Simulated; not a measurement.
Species: Fr+. Configuration: [Rn] (the NIST ground configuration).

Calculated with a radial shooting solver on a logarithmic mesh with Libxc functionals: scalar-relativistic Kohn-Sham, PBEsol, spin-polarised, spherical densities, finite nucleus; Fermi nuclear charge, rms radius 5.6951 fm.

Energy parts (Ry):
total: -48484.1756
kinetic: 55764.5257
electron-nucleus: -121720.2161
Hartree: 18314.5089
exchange-correlation: -842.9941

Orbitals (lengths in bohr, moments of r in powers of bohr):
orbital	occ.	eigenvalue (Ry)	<1/r>
1s	2	-7443.987	111.3
2s	2	-1362.301	26.20
2p	6	-1152.378	22.50
3s	2	-336.3387	9.694
3p	6	-277.1438	8.637
3d	10	-221.1601	8.064
4s	2	-81.63483	4.207
4p	6	-62.24847	3.747
4d	10	-41.19857	3.380
4f	14	-18.34277	3.019
5s	2	-16.67246	1.842
5p	6	-10.93822	1.589
5d	10	-4.62469	1.272
6s	2	-2.48224	0.7385
6p	6	-1.28264	0.5716

The highest occupied level is 6p at -17.451 eV. For comparison, the ionisation energy in NIST's Atomic Spectra Database is 22 eV (semi-empirical). In exact Kohn-Sham theory the highest level is minus the ionisation energy, but local and semilocal functionals leave it too shallow, through self-interaction and a potential that decays too fast; potentials with the right tail come closer. Summed over all electrons, <r^2> = 65.24 bohr^2, which gives a Langevin (diamagnetic) susceptibility term of -51.7 x 10^-6 cm^3/mol.

Beside tabulated values, note that scalar-relativistic runs lack spin-orbit coupling.

Run time: the calculation behind this took 0.29 s of wall time on one thread (processor not recorded).
